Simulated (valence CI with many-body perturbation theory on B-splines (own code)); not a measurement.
Ra83+: key properties

Computed by relativistic CI+MBPT: three valence electrons over a frozen Dirac-Fock core [He], radial functions for each j: 11 s, 11 p, 9 d, 7 f, 5 g, 2 h, 1 i, with the one-electron correlation potential Σ1 (screened to all orders), the two-electron term Σ2, the three-electron term Σ3, Breit, model QED; selected single and double excitations, second order for the rest (own B-spline code, finite nucleus).

No measured spectrum was set against this ion. As an estimate, large intervals hold to a few tenths of a per cent, small ones and those within an open d or f shell to about a per cent.

Levels are named by their leading jj configuration (3d3/2^4 stands for four electrons in 3d with j = 3/2), which in mixed levels can hold well under half, so a name can repeat and another be missing.

Rates and lifetimes use the calculated energies. Strong lines usually hold to 10 to 20 %, long lifetimes can be off by a factor of two.

Q: What is the ground level?

A: (2s^2 2p1/2) J=1/2, composition 100 % 2s²2p ²P°, g = 0.590.

Q: Among levels below 21610 eV, which E1 lines absorb most strongly from the ground level?

A: to (2s^2 3d3/2) J=3/2 at 0.07168 nm, f = 0.512; to (2s 2p1/2 2p3/2) J=3/2 at 0.3353 nm, f = 0.240; to (2s 2p1/2 3p1/2) J=3/2 at 0.07506 nm, f = 0.189.

Q: Where does the other parity begin?

A: At (2s 2p1/2^2) J=1/2, 372 eV.

Q: How well does LS coupling describe the low levels?

A: Among the lowest 20 levels the leading LS term, summed over configurations, holds 76 % on average. For single configurations the figures are 75 % in LS and 100 % in jj coupling. Terms mix most in the J = 1/2 level at 372 eV, where the leading one holds 47 %.

Q: What are the static dipole polarisabilities of the lowest levels?

A: (2s^2 2p1/2) J=1/2 6.11e-05 bohr³, of which the core gives 9.20e-08.

Time and hardware: the run behind this took 1.8 min of wall time on one thread of AMD EPYC 9R14 (Zen 4). The host was shared, so the time is rough.
